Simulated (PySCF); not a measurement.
# Magnetisability: SMILES O=S1(=O)CCSCO1, C$_{3}$H$_{6}$O$_{3}$S$_{2}$

Geometry:
```json
{"atom": "O1", "x (Å)": "-0.036", "y (Å)": "-2.708", "z (Å)": "-0.350"}
{"atom": "S2", "x (Å)": "0.145", "y (Å)": "-1.394", "z (Å)": "0.155"}
{"atom": "O3", "x (Å)": "0.486", "y (Å)": "-1.205", "z (Å)": "1.530"}
{"atom": "C4", "x (Å)": "-1.286", "y (Å)": "-0.350", "z (Å)": "-0.233"}
{"atom": "C5", "x (Å)": "-0.974", "y (Å)": "1.040", "z (Å)": "0.268"}
{"atom": "S6", "x (Å)": "0.375", "y (Å)": "1.791", "z (Å)": "-0.702"}
{"atom": "C7", "x (Å)": "1.662", "y (Å)": "0.571", "z (Å)": "-0.312"}
{"atom": "O8", "x (Å)": "1.291", "y (Å)": "-0.699", "z (Å)": "-0.755"}
{"atom": "H9", "x (Å)": "-1.423", "y (Å)": "-0.395", "z (Å)": "-1.310"}
{"atom": "H10", "x (Å)": "-2.137", "y (Å)": "-0.790", "z (Å)": "0.280"}
{"atom": "H11", "x (Å)": "-1.826", "y (Å)": "1.713", "z (Å)": "0.164"}
{"atom": "H12", "x (Å)": "-0.664", "y (Å)": "0.996", "z (Å)": "1.314"}
{"atom": "H13", "x (Å)": "1.821", "y (Å)": "0.560", "z (Å)": "0.771"}
{"atom": "H14", "x (Å)": "2.567", "y (Å)": "0.870", "z (Å)": "-0.841"}
```

Method used: GIAO BHandHLYP/pcSseg-1 magnetisability, rotational g tensor and spin-rotation constants, non-relativistic, gas phase in PySCF. Geometry: GFN2-xTB.

Q: What are the magnetisability and the molar susceptibility?

A: Isotropic -1343 × 10⁻³⁰ J/T², or -80.9 × 10⁻⁶ cm³/mol; principal values -1412, -1395, -1222 × 10⁻³⁰ J/T², anisotropy 182 × 10⁻³⁰ J/T² (root of half the summed squared differences of the principal values). The susceptibility is in cgs units.

Q: Split it along the inertial axes a, b, c into diamagnetic and paramagnetic parts about the centre of mass, with the quadrupole moment.

A: 
| axis | χ (10⁻⁶ cm³/mol) | diamagnetic (10⁻⁶ cm³/mol) | paramagnetic (10⁻⁶ cm³/mol) | summed x² of all electrons (Å²) | quadrupole Θ (D Å) |
| --- | --- | --- | --- | --- | --- |
| a | -84.4 | -527.2 | 442.8 | 186.9 | -13.50 |
| b | -84.3 | -987.2 | 902.9 | 78.5 | +16.93 |
| c | -74.0 | -1126.1 | 1052.1 | 45.8 | -3.42 |

Anisotropies 2χaa − χbb − χcc = -10.6 and 2χbb − χaa − χcc = -10.1 × 10⁻⁶ cm³/mol. Θ is traceless in Buckingham's convention.

Q: And the rotational g tensor?

A: 
```
axis  rotational constant (GHz)        g  nuclear part  electronic part
   a                     2.9322  -0.0274        0.5825          -0.6099
   b                     1.2814  -0.0229        0.5207          -0.5436
   c                     1.1209  -0.0191        0.5349          -0.5540
```
Asymmetric top; isotopes 12C, 1H, 16O, 32S; no vibrational averaging.

The PySCF run behind this (14 atoms in its input) took 24 s of wall time on one thread of Arm Neoverse V2, with a peak memory of 0.82 GiB. The host was shared with other jobs.
